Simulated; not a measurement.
Calculated with an electronic-structure code (gas phase, PBE0-D4/def2-TZVP geometries, no zero-point term in ΔE). CCSD(T)/CBS is the MP2 limit (def2-TZVPP, def2-QZVPP) plus CCSD(T) − MP2 in def2-TZVPP, frozen cores. This one scheme is used for every species. DFT in def2-TZVPP. Elements past krypton have def2 core potentials. For Sb outer-core shells are correlated without core-valence functions, which leaves a few kJ/mol of doubt a bond. One conformer a species, not always the lowest.

Consider the ligand exchange at the Sb–N bond: `[CH3][Sb]([NH2])[SiH3]` + H₂S → `[CH3][Sb]([SiH3])[SH]` + NH₃.

(1) Is it downhill or uphill in electronic energy at CCSD(T)/CBS, and by how much? (An estimate is asked.)

(2) What do these levels give: PBE-D4, r2SCAN-D4, PBE, r2SCAN, HF/def2-TZVPP, SCS-MP2/def2-TZVPP? (An estimate is asked.)

Largest T1 diagnostic among the species: 0.013.

## Answers

(1) The program gave: Downhill: ΔE = -0.77 eV.

(2) The program gave: PBE-D4 -0.78, r2SCAN-D4 -0.77, PBE -0.76, r2SCAN -0.76, HF/def2-TZVPP -0.74, SCS-MP2/def2-TZVPP -0.71 eV.

The D4 term adds −0.04 eV with B3LYP and −0.02 eV with PBE0; it sums over pairs of atoms, weighted by their polarisabilities, and B3LYP, whose exchange is more repulsive, gets the larger term.

B3LYP here is the variant with VWN-RPA as its local correlation; programs differ in this.

Wall-clock times of runs on species here (3 to 12 atoms): PBE-D4/def2-TZVPP single point (4 runs), 0.2 to 3 s each; CCSD(T)/def2-TZVPP single point (4 runs), 0.3 s to 4.8 min each. They ran on 2 to 4 threads of various AMD EPYC and Arm Neoverse processors (where recorded). Some hosts were shared, so the times are rough. The program was a development build.
